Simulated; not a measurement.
A set of 12 reactions (redistribution), with CCSD(T)/CBS values in kJ/mol:

```
                                                                                               reaction      ΔE
`O[SiH2]/C=C\[SiH](O)O` + `F[Si](Cl)(Cl)S[SiH2]Cl` → `O[SiH2]S[Si](F)(Cl)Cl` + `O[SiH](O)/C=C\[SiH2]Cl`   -13.2
                                          `[CH3][GaH][Cl]` + `N#CC[SeH]` → `N#[C][GaH][Cl]` + `CC[SeH]`   -25.5
                                        `SB[SiH2][SeH]` + `N=CC[SiH3]` → `N=C[SiH2][SeH]` + `[SiH3]CBS`   -37.9
        `C[O][SnH]([F])[O][SiH3]` + `C[SiH](N)[AlH2]` → `C[O][SnH]([NH2])[F]` + `C[SiH]([AlH2])O[SiH3]`   -18.4
                                 `CB([SiH3])BS` + `C[O][AlH][CH2]F` → `C[O][AlH][BH]S` + `CB([SiH3])CF`    -8.7
                        `C[BH][AlH][OH]` + `C#[C][GeH2][SiH3]` → `C#[C][AlH][OH]` + `C[BH][GeH2][SiH3]`   -85.9
                            `[CH3][SnH]([F])[Br]` + `C1=NC[SiH2]1` → `[CH3][SnH2][F]` + `Br[SiH]1C=NC1`    14.1
                            `CO[SiH2][O][GeH3]` + `[SH][Mg][Cl]` → `Cl[SiH2][O][GeH3]` + `C[O][Mg][SH]`    76.7
            `[GeH3][SiH2][SiH2][SiH2][GeH3]` + `C[SiH3]` → `C[SiH2][GeH3]` + `[SiH3][SiH2][SiH2][GeH3]`    10.5
                 `N[SiH2][Al]([OH])[Cl]` + `N[Si](O)(O)O` → `N[SiH2][Si](N)(O)O` + `[OH][Al]([OH])[Cl]`     1.2
                                  `SB[SiH2][SeH]` + `O[SiH2]C[TeH]` → `O[SiH2]CBS` + `[SeH][SiH2][TeH]`  -109.3
                                           `[NH2][GaH][Br]` + `B[SiH2]C` → `[NH2][GaH2]` + `B[SiH2]CBr`   198.8
```

Calculated with an electronic-structure code (gas phase, PBE0-D4/def2-TZVP geometries, no zero-point term in ΔE). CCSD(T)/CBS is the MP2 limit (def2-TZVPP, def2-QZVPP) plus CCSD(T) − MP2 in def2-TZVPP, frozen cores. This one scheme is used for every species. Double bonds are as drawn, so ΔE can hold a change between cis and trans. DFT in def2-TZVPP. B3LYP here is the variant with VWN-RPA as its local correlation; programs differ in this. def2 core potentials past Kr. For Br, Ga, Ge, Mg, Se, Sn, Te outer-core shells are correlated without core-valence functions, which leaves a few kJ/mol of doubt a bond. Scalar relativity is left out up to krypton. One conformer a species, not always the lowest. Close contacts that the SMILES don't draw, and that count in the energies: N···Si 2.35 Å in `Br[SiH]1C=NC1`.

(1) Give the mean, mean absolute and largest difference (level minus CCSD(T)/CBS, kJ/mol) for: PBE-D4, r2SCAN-D4, PBE0-D4, ωB97X-V, ωB97M-V, B2PLYP, PBE, PBE0, B3LYP, HF/def2-TZVPP, MP2/def2-TZVPP, HF/def2-QZVPP, HF/CBS(def2), CCSD/CBS(def2). (An estimate is asked.)

The largest T1 diagnostic in the set is 0.015, for `C[O][AlH][BH]S` (customary mark 0.02).

CCSD(T)/CBS is a level of theory with its own doubt, and the functionals carry their triple-zeta basis error, so these figures describe this set and don't rank the functionals.

Answers

(1) Computed: 
```json
{"level": "PBE-D4", "mean": "0.9", "mean absolute": "4.3", "largest": "13.2"}
{"level": "r2SCAN-D4", "mean": "0.2", "mean absolute": "3.7", "largest": "-7.7"}
{"level": "PBE0-D4", "mean": "1.2", "mean absolute": "3.5", "largest": "9.2"}
{"level": "ωB97X-V", "mean": "0.3", "mean absolute": "2.2", "largest": "6.5"}
{"level": "ωB97M-V", "mean": "-0.9", "mean absolute": "2.6", "largest": "-7.5"}
{"level": "B2PLYP", "mean": "-0.5", "mean absolute": "2.4", "largest": "-5.8"}
{"level": "PBE", "mean": "0.4", "mean absolute": "4.7", "largest": "13.3"}
{"level": "PBE0", "mean": "0.7", "mean absolute": "4.2", "largest": "9.3"}
{"level": "B3LYP", "mean": "0.1", "mean absolute": "3.4", "largest": "-7.8"}
{"level": "HF/def2-TZVPP", "mean": "1.3", "mean absolute": "9.6", "largest": "20.7"}
{"level": "MP2/def2-TZVPP", "mean": "-1.7", "mean absolute": "2.9", "largest": "-7.3"}
{"level": "HF/def2-QZVPP", "mean": "1.3", "mean absolute": "9.5", "largest": "19.8"}
{"level": "HF/CBS(def2)", "mean": "1.3", "mean absolute": "9.5", "largest": "19.7"}
{"level": "CCSD/CBS(def2)", "mean": "0.1", "mean absolute": "1.3", "largest": "-3.1"}
```

Wall-clock times of runs on species here (4 to 17 atoms): PBE-D4/def2-TZVPP single point (47 runs), 0.4 to 18 s each on 2 to 8 threads, plus one NVIDIA H100 GPU for 8 of the runs; r2SCAN-D4/def2-TZVPP single point (47 runs), 0.7 to 11 s each on 2 to 8 threads, plus one NVIDIA H100 GPU for 8 of the runs; wB97X-V/def2-TZVPP single point (47 runs), 1 to 17 s each on 2 to 8 threads, plus one NVIDIA H100 GPU for 8 of the runs; wB97M-V/def2-TZVPP single point (47 runs), 1.4 to 25 s each on 2 to 8 threads, plus one NVIDIA H100 GPU for 8 of the runs; PBE0-D4/def2-TZVP relaxation (47 runs), 2.3 s to 5.7 min each on 2 to 8 threads, plus one NVIDIA H100 GPU for 8 of the runs; PBE0-D4/def2-TZVP vibrational analysis (25 runs), 11 s to 7.6 min each on 2 to 8 threads. They ran on various AMD EPYC, Arm Neoverse and Intel Xeon processors (where recorded). Some hosts and some GPUs were shared, and the program was a development build.
